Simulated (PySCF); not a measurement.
Electron correlation in Cf(80+) (californium, charge +80)

[Ar], closed-shell 1S. Calculation: PySCF 2.14, in an even-tempered Gaussian basis (16 s from 30 bohr⁻², ratio 2.5; 13 p from 38 bohr⁻², ratio 2.5; 4 d from 150 bohr⁻², ratio 2.7; 4 f from 230 bohr⁻², ratio 2.7); the spin-free X2C one-electron Hamiltonian (Gaussian nucleus). Frozen: 1s2; 16 electrons correlated; the 18 highest virtual orbitals of each spin left out.

```
  level  correlation energy (mhartree)
   CCSD                        -774.93
    (T)                          -0.40
CCSD(T)                        -775.33
```

Diagnostics: T1 = 8.4e-05, D1 = 0.0002, largest double amplitude 0.009.

Cost of the coupled-cluster step: of the order of 12 core-seconds, for 16 correlated electrons.

At this charge the one-electron X2C treatment keeps the bare 1/r₁₂, with no two-electron picture change or Breit term. The effect here is smaller than on the frozen 1s shell; and a scalar Hamiltonian misses the large spin-orbit splitting of the p shells, which matters for ns² → np² pairs.
